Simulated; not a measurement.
Lr74+, 29 electrons, occupied as [Ar] 3d10 4s1. Calculated with a radial shooting solver on a logarithmic mesh with Libxc functionals: Dirac Kohn-Sham, LB94 model potential, spin-unpolarised, spherical densities, finite nucleus; Fermi nuclear charge, rms radius 5.95 fm (estimated from 0.836 A^(1/3) + 0.57 fm).

Unscreened Slater integrals over Kohn-Sham orbitals (eV). Large and small components are both included.

\begin{tabular}{lr}
integral & value \\ \hline
F0(4s1/2,4s1/2) & 102.45 \\
F0(4s1/2,3d5/2) & 126.58 \\
G2(4s1/2,3d5/2) & 13.233 \\
F0(4s1/2,3d3/2) & 127.89 \\
G2(4s1/2,3d3/2) & 12.846 \\
F0(4s1/2,3p3/2) & 124.01 \\
G1(4s1/2,3p3/2) & 13.964 \\
F0(3d5/2,3d5/2) & 207.87 \\
F2(3d5/2,3d5/2) & 107.19 \\
F4(3d5/2,3d5/2) & 69.269 \\
F0(3d5/2,3d3/2) & 212.76 \\
F2(3d5/2,3d3/2) & 108.56 \\
G2(3d5/2,3d3/2) & 104.26 \\
G4(3d5/2,3d3/2) & 67.312 \\
F0(3d5/2,3p3/2) & 193.39 \\
F2(3d5/2,3p3/2) & 92.023 \\
G1(3d5/2,3p3/2) & 96.298 \\
G3(3d5/2,3p3/2) & 64.746 \\
F0(3d3/2,3d3/2) & 218.19 \\
F2(3d3/2,3d3/2) & 110.54 \\
F0(3d3/2,3p3/2) & 197.30 \\
F2(3d3/2,3p3/2) & 91.371 \\
G1(3d3/2,3p3/2) & 92.480 \\
G3(3d3/2,3p3/2) & 62.130 \\
F0(3p3/2,3p3/2) & 185.28 \\
F2(3p3/2,3p3/2) & 91.244 \\
\end{tabular}

The calculation behind this took 0.1 s of wall time on one thread (processor not recorded).
